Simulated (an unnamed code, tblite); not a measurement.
Cost and result up the ladder for In(NMe2Et)H3 (C₄H₁₄InN) (20 atoms). Total charge 0; singlet. Geometry: r2SCAN-D4/def2-SVP.

```xyz
20

In    1.157   -1.565    1.173
N    -0.261   -0.256   -0.270
C    -0.438   -1.050   -1.492
C    -1.555   -0.071    0.398
C     0.375    1.034   -0.621
C     0.675    1.940    0.559
H    -1.092   -0.524   -2.216
H    -0.885   -2.022   -1.241
H     0.541   -1.228   -1.962
H    -1.421    0.447    1.357
H    -2.254    0.511   -0.237
H    -2.000   -1.056    0.602
H     1.312    0.786   -1.144
H    -0.277    1.561   -1.352
H     1.234    2.819    0.203
H     1.294    1.429    1.313
H    -0.236    2.309    1.053
H     0.356   -3.078    0.841
H     0.830   -0.787    2.697
H     2.644   -1.198    0.339
```

The unnamed code on 2 threads of AMD EPYC 7R13 on a shared host and a share (18 GiB) of an NVIDIA H100 80GB HBM3. Times are rough, summed over both states, and most runs start from the orbitals of an earlier one. PBE-QIDH/def2-TZVP serves as the yardstick here, not as an exact answer. The other state is a doublet.

In the def2 sets In takes a core potential; there is no spin–orbit coupling. The xTB rows come from tblite. Correlated methods freeze 9 core orbitals; core or outer-core shells of In are correlated, in sets that lack core-valence functions. HOMO above LUMO, or a gap near zero within one spin, warns that the state may not be the lowest or that an electron is smeared out.

Correlated methods converge slowly with the basis.

Raw xTB energies of ions are shifted by several eV.

```
                         level  functions  vertical IE (eV)  difference from PBE-QIDH/def2-TZVP (eV)                                     remarks
PBE-D4/def2-TZVP (with forces)        289              8.84                                    -0.61  gap within one spin near zero (+1 doublet)
                      GFN1-xTB         57             13.61                                     4.16                                           –
            PBE-QIDH/def2-TZVP        289              9.45                                     0.00                                           –
             PBE0-D4/def2-TZVP        289              9.25                                    -0.21                                           –
                      GFN2-xTB         43             13.21                                     3.76                                           –
```

Question: Estimate how long each takes.

Answer: PBE-D4/def2-TZVP (with forces) 16 s; PBE-QIDH/def2-TZVP 20 s; PBE0-D4/def2-TZVP 24 s. On shared hardware such times vary by a factor of up to 3.
